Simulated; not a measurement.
Ionisation ladder of californium, from Cf LXXXII to Cf XCIV. Each ion is in the ground configuration listed by NIST, and IE = E(next ion) - E(this ion). Method: scalar-relativistic Kohn-Sham, BLYP, spin-polarised, spherical densities, finite nucleus; open shells are filled with parallel spins first (spin-orbit coupling, left out, can overturn this in heavy ions); Fermi nuclear charge, rms radius 5.84 fm (estimated from 0.836 A^(1/3) + 0.57 fm); computed with a radial shooting solver on a logarithmic mesh with Libxc functionals.

species	configuration	E (hartree)	IE, Delta-SCF (eV)	-e(HOMO) (eV)	HOMO	<r> HOMO (bohr)	IE, NIST (eV)	kind	error (eV)
Cf LXXXII	[Ne] 3s2 3p5	-24279.9578	11835.3	11758.6	3p down	0.130	11470	theory	+365.3
Cf LXXXIII	[Ne] 3s2 3p4	-23845.0193	12004.4	11928.8	3p down	0.130	11650	theory	+354.4
Cf LXXXIV	[Ne] 3s2 3p3	-23403.8667	12226.8	12146.6	3p up	0.129	11820	theory	+406.8
Cf LXXXV	[Ne] 3s2 3p2	-22954.5418	12402.0	12322.1	3p up	0.129	13450	theory	-1048.0
Cf LXXXVI	[Ne] 3s2 3p1	-22498.7783	12574.0	12495.7	3p up	0.128	13660	theory	-1086.0
Cf LXXXVII	[Ne] 3s2	-22036.6909	14139.9	14065.5	3s	0.125	14080	theory	+59.9
Cf LXXXVIII	[Ne] 3s1	-21517.0581	14337.0	14260.5	3s up	0.125	14280	theory	+57.0
Cf LXXXIX	[Ne]	-20990.1843	30380	30164	2p	0.0485	29000	theory	+1379.8
Cf XC	[He] 2s2 2p5	-19873.7490	30846	30632	2p down	0.0483	29500	theory	+1346.0
Cf XCI	[He] 2s2 2p4	-18740.1793	31304	31094	2p down	0.0481	30000	theory	+1303.6
Cf XCII	[He] 2s2 2p3	-17589.7936	31919	31694	2p up	0.0478	30500	theory	+1418.6
Cf XCIII	[He] 2s2 2p2	-16416.8074	32396	32172	2p up	0.0475	36500	theory	-4103.9
Cf XCIV	[He] 2s2 2p1	-15226.2715	32864	32646	2p up	0.0473	37100	theory	-4235.7

Reference values: NIST Atomic Spectra Database (exp. = measured, semi-emp. = semi-empirical, theory = theoretical value adopted there). The ionisation energy per charge of the ion left behind rises most, in proportion, at Cf LXXXIX ([Ne]), from 162.92 to 341.35 eV. Open shells are spherical and high-spin; term and fine-structure splittings are not resolved. Spin-orbit splitting is averaged out at the scalar-relativistic level.

Timing: 14 timed runs behind this took 0.09 to 5.3 s of wall time each (median 0.13 s), on one thread (processor not recorded).
